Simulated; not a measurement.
fac-V(H2O)3(CN)3 (C3H6N3O3V). Total charge 0; singlet. Geometry PBE-D4/def2-SVP.

```xyz
16

V    -0.084    0.168   -0.223
O    -0.881   -1.677    0.635
H    -0.821   -2.304   -0.121
H    -1.840   -1.481    0.702
C     0.987    1.772   -0.743
N     1.729    2.691   -0.853
O     1.821   -0.753    0.315
H     2.457   -0.011    0.226
H     2.006   -1.319   -0.469
C    -1.988    0.749   -0.395
N    -3.139    1.018   -0.284
O    -0.126    0.980    1.762
H    -1.032    1.271    1.991
H     0.426    1.787    1.804
C     0.119   -0.975   -1.832
N     0.364   -1.917   -2.515
```

The restricted singlet is unstable towards broken spin symmetry in Hartree–Fock (as tested in another run); at HF/STO-3G, PBE-D4/def2-TZVP, r2SCAN-D4/def2-TZVP, ωB97X-V/def2-TZVP this wasn't settled. At HF/def2-TZVP the restricted singlet is unstable: a solution with broken spin symmetry lies lower. At PBE-D4/def2-TZVP, r2SCAN-D4/def2-TZVP an occupied level lies above an empty one. The name describes the triplet; other states may take another shape. At PBE0-D4/def2-TZVP a triplet of charge 0 lies 1.82 eV below the restricted singlet, each at its own geometry.

Q: Estimate the orbital energies around the gap (eV) with HF/STO-3G, HF/def2-TZVP, PBE-D4/def2-TZVP, r2SCAN-D4/def2-TZVP, ωB97X-V/def2-TZVP.

A: 
```tsv
orbital	HF/STO-3G	HF/def2-TZVP	PBE-D4/def2-TZVP	r2SCAN-D4/def2-TZVP	ωB97X-V/def2-TZVP
HOMO−9	-10.63	-14.55	-8.66	-8.94	-12.66
HOMO−8	-10.42	-14.46	-8.53	-8.86	-12.62
HOMO−7	-10.23	-14.39	-8.49	-8.79	-12.58
HOMO−6	-10.23	-14.22	-8.39	-8.76	-12.47
HOMO−5	-9.79	-12.81	-8.37	-8.72	-12.39
HOMO−4	-9.74	-12.79	-8.19	-8.54	-12.28
HOMO−3	-9.39	-12.47	-8.13	-8.50	-11.92
HOMO−2	-9.36	-12.37	-8.00	-8.32	-11.90
HOMO−1	-9.12	-12.36	-7.83	-8.18	-11.78
HOMO	-6.00	-11.94	-4.78	-5.10	-9.43
LUMO	6.91	0.77	-5.45	-5.38	-1.98
LUMO+1	7.08	1.00	-5.21	-5.12	-1.69
LUMO+2	8.70	1.47	-2.85	-2.80	0.32
LUMO+3	9.26	2.50	-2.34	-2.10	0.73
LUMO+4	9.47	2.68	-1.89	-1.39	0.99
LUMO+5	11.06	4.04	-0.69	-0.31	2.45
```

Run times: 5 timed runs behind this (inputs of 16 atoms) took 0.6 to 38 s of wall time each (median 7 s), on 4 threads of Intel Xeon 6975P-C. For example: PBE-D4/def2-TZVP single point, 3.8 s; r2SCAN-D4/def2-TZVP single point, 7 s; wB97X-V/def2-TZVP single point, 38 s. Launch command: `dft run in.yaml --threads 4 --pin off --events-out ev --progress --plain --max-ram 9574MiB`. Each time covers all that its run computed. The hosts were shared with other jobs. The program was a development build.
